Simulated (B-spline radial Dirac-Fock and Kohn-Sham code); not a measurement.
What relativity does to the binding energies of Ra²⁺

System: Ra²⁺, [Xe] 4f14 5d10 6s2 6p6.

Both columns are ΔSCF binding energies of the configuration average from an atomic code on a B-spline grid: non-relativistic Hartree-Fock with a point nucleus, and Dirac-Fock with a finite nucleus and the Coulomb interaction alone, averaged over the two j levels with weights 2j+1.

```tsv
shell	Hartree-Fock (eV)	Dirac-Fock (eV)	shift (eV)	shift (%)
1s	92144.4	104559.8	+12415.42	+13.47
2s	15951.7	19344.5	+3392.73	+21.27
2p	15381.7	16539.9	+1158.19	+7.53
3s	4005.7	4868.2	+862.51	+21.53
3p	3730.4	4057.4	+326.93	+8.76
3d	3221.8	3191.0	-30.80	-0.96
4s	1014.6	1240.5	+225.88	+22.26
4p	888.9	968.1	+79.21	+8.91
4d	656.8	642.9	-13.86	-2.11
4f	336.0	303.0	-32.96	-9.81
5s	231.2	279.1	+47.88	+20.71
5p	182.4	194.4	+11.97	+6.56
5d	97.14	89.85	-7.29	-7.50
6s	47.31	55.07	+7.76	+16.39
6p	32.43	33.31	+0.88	+2.73
```

Relativity binds 1s, 2s, 2p, 3s, 3p, 4s, 4p, 5s, 5p, 6s, 6p more strongly, among those listed most of all 4s in relative terms, and 3d, 4d, 4f, 5d more weakly, because the contracted s and p shells screen the nucleus better.

Values without a named source are computed, but for edge energies of neutral atoms, which are taken from tables.
